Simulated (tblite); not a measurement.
Compound: C3H5ClO2Si (charge +1 and doublet state).
SMILES: `Cl[C+]1[CH]O[SiH2]OC1`

Computed values, GFN2-xTB/tblite, gas phase, harmonic and unscaled. Against measured fundamentals such values can be off by several per cent, at times by over 20. Modes of hydrogen on silicon can be 10 to 20 % off. Open shells enter through the occupations alone, without spin polarisation, and single modes of such species can be off by tens of per cent.

Harmonic wavenumbers (cm⁻¹): 36.8, 82.1, 260.1, 262.4, 297.8, 386.4, 436.8, 499.0, 524.2, 533.7, 575.5, 675.0, 741.4, 770.6, 821.5, 861.2, 877.1, 1012.1, 1125.8, 1145.2, 1262.8, 1277.5, 1306.3, 1372.0, 1458.5, 2362.6, 2366.6, 2823.3, 2861.2, 2978.7.

A = 4618, B = 1154, C = 940.2 MHz; mass 135.975 u (most abundant isotopes); point group Cs, symmetry number 1; spin multiplicity 2.

Problem. What is the zero-point energy?

Solution. ½Σν̃ = 15997 cm⁻¹ = 45.74 kcal/mol.

Problem. Entropy at 298.15 K, 1 bar (ideal gas, RRHO, classical rotation)?

Solution. Translation 40.66, rotation 28.55, vibration 19.84, spin (R ln 2) 1.38: S = 90.4 cal/(mol K).

Problem. And Cp and H(298.15 K) − H(0)?

Solution. Cp = 30.24 cal/(mol K), of which vibrations give 22.29 (their classical limit is 30 R = 59.6); H(298.15 K) − H(0) = 5.53 kcal/mol without the zero-point energy, 3.16 from vibrations.

Problem. Which modes carry the vibrational entropy at 298.15 K?

Solution. 36.8 cm⁻¹: 5.42; 82.1 cm⁻¹: 3.84; 260.1 cm⁻¹: 1.66; 262.4 cm⁻¹: 1.65; 297.8 cm⁻¹: 1.43; 386.4 cm⁻¹: 1.01 cal/(mol K); the other 24 give 4.83 together.

Problem. Blend soft modes into free rotors: weight 1/[1 + (100 cm⁻¹/ν̃)⁴] for the oscillator and the rest for a rotor with moment μB/(μ + B), μ = h/(8π²ν), B = 10⁻⁴⁴ kg m². What vibrational entropy results?

Solution. 17.77 cal/(mol K) in place of 19.84, which changes −T·S at 298.15 K by +0.62 kcal/mol.

Problem. How do the functions run with temperature in this model?

Solution. 
| T (K) | S (cal/(mol K)) | Cp (cal/(mol K)) | H − H(0) (kcal/mol) | G − H(0) (kcal/mol) | ln q(vib) |
| --- | --- | --- | --- | --- | --- |
| 150 | 74.2 | 18.2 | 1.91 | -9.21 | 2.12 |
| 250 | 85.4 | 26.6 | 4.16 | -17.20 | 3.80 |
| 400 | 100.3 | 36.9 | 8.96 | -31.15 | 6.50 |
| 600 | 117.1 | 45.9 | 17.30 | -52.94 | 10.08 |
| 900 | 137.3 | 53.7 | 32.36 | -91.23 | 15.07 |

q(vib) and H(0) count from the zero-point level.

Hindered rotation and anharmonicity are outside this model.

Timing: the GFN2-xTB harmonic vibrations run behind this (12 atoms in its input) took 0.39 s of wall time on one thread of Arm Neoverse V1, with a peak memory of 0.17 GiB. The host was shared with other jobs.
